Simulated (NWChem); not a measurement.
```json
[
 {"": "A", "SMILES": "[Br][Ba][Br]", "formula": "BaBr2", "geometry optimised at": "PBE0/def2-SVP"},
 {"": "B", "SMILES": "[Br][Cd][Br]", "formula": "CdBr2", "geometry optimised at": "PBE0/def2-SVP"},
 {"": "C", "SMILES": "[F][AlH][NH2]", "formula": "AlNH3F", "geometry optimised at": "PBE0/def2-SVP"},
 {"": "D", "SMILES": "[Br][Sr][Br]", "formula": "SrBr2", "geometry optimised at": "PBE0/def2-SVP"}
]
```

Problem. Rank by static isotropic polarisability, lowest first, as NWChem gives it at PBE0/def2-SVPD; def2 core potentials past Kr. Flexible species stand in one conformer each, which need not be the lowest.

Solution. C (34.8 bohr³), B (75.2 bohr³), D (80.5 bohr³), A (90.2 bohr³)
